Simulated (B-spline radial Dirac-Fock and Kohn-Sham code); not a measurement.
# Th⁶⁺: non-radiative channels of the 3p1/2 vacancy

System: the Th⁶⁺ ion, [Xe] 4f14 5d10 6s2 6p4.

Method: a relativistic independent-particle model: LDA orbitals of the hole state, radiative multipoles to third order, Auger rates from the Coulomb interaction with a continuum orbital, Dirac-Fock energies. Computed with a radial atomic solver. Kinetic energies are configuration averages from the vacuum level; the two-hole energies are estimated from single-hole states.

| transition | kinetic energy (eV) | width (meV) | share (%) |
| --- | --- | --- | --- |
| M2-M4N2 | 38.51 | 827 | 5.9 |
| M2-M5N1 | 38.52 | 124 | 0.9 |
| M2-M5N2 | 196.6 | 926 | 6.6 |
| M2-M4N3 | 246.0 | 615 | 4.4 |
| M2-M3N6 | 314.5 | 486 | 3.5 |
| M2-M3N7 | 325.1 | 407 | 2.9 |
| M2-M5N3 | 405.2 | 75.5 | 0.5 |
| M2-M4N4 | 501.4 | 281 | 2.0 |
| M2-M4N5 | 538.4 | 418 | 3.0 |
| M2-M4N6 | 876.9 | 2630 | 18.7 |
| M2-M4N7 | 884.7 | 4130 | 29.3 |
| M2-M4O1 | 941.8 | 196 | 1.4 |
| M2-M4O2 | 1005.6 | 159 | 1.1 |
| M2-M5N6 | 1033.4 | 132 | 0.9 |
| M2-M5N7 | 1044.8 | 80.6 | 0.6 |
| M2-M4O3 | – | 133 | 0.9 |
| M2-M4O5 | 1159.2 | 86.5 | 0.6 |
| M2-M5O2 | 1164.1 | 135 | 1.0 |
| M2-N2N3 | 2570.1 | 147 | 1.0 |
| M2-N2N4 | 2828.9 | 151 | 1.1 |
| M2-N2N5 | 2861.6 | 237 | 1.7 |
| M2-N2N6 | 3198.8 | 97.8 | 0.7 |
| M2-N2N7 | 3206.3 | 160 | 1.1 |
| M2-N6N7 | 4040.1 | 167 | 1.2 |

A dash stands for an energy that rests on an unreliable hole state.

Coster-Kronig rates are the weakest part of this model and often come out 1.5 to 2.5 times too large. The listed channels hold 91 % of the non-radiative rate. Summed by principal shells, of 14.1 eV in all: MMN 79.6 %, MNN 9.3 %, MMO 7.5 %, MNO 2.2 %, MMP 1.0 %, MNP 0.2 %.
